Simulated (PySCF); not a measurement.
**How methods differ on the ionisation energy of Fm⁷⁷⁺**

Fm⁷⁷⁺ [Ar] 3d5 [3d3/2^4 3d5/2^1, M_J = 5/2] → Fm⁷⁸⁺ [Ar] 3d4 [3d3/2^4, M_J = 0], as a difference of total energies. Computed with PySCF 2.14 in an even-tempered Gaussian basis (15 s from 31 bohr⁻², ratio 2.8; 13 p from 40 bohr⁻², ratio 2.8; 8 d from 40 bohr⁻², ratio 2.8; 3 f from 130 bohr⁻², ratio 3), with the two-component X2C-1e Hamiltonian. Correlated levels: [Ne] frozen; the 70 highest virtual spinors dropped. "Screened" scales the spin-orbit matrix elements by Boettger's factors to mimic the two-electron term; Breit and QED terms are absent.

```csv
method,ionisation energy (eV)
GHF (spin-free),10320.5
GMP2 (spin-free),10320.5
GHF (screened spin-orbit),10161.0
GMP2 (screened spin-orbit),10160.9
```

Breit and QED terms and the two-electron picture change are absent.

The spin-free rows relax to the high-spin LS determinant and lack the spin-orbit shift.

The labels give the starting determinants; with spin-orbit coupling the two ends relaxed to ⟨J²⟩ = 8.75, ⟨L²⟩ = 7.47, ⟨S²⟩ = 2.69 and ⟨J²⟩ = 0.00, ⟨L²⟩ = 2.64, ⟨S²⟩ = 2.64.

For comparison: 10160 ± 120 eV (theoretical estimate listed by NIST; NIST Atomic Spectra Database, ionization energies).
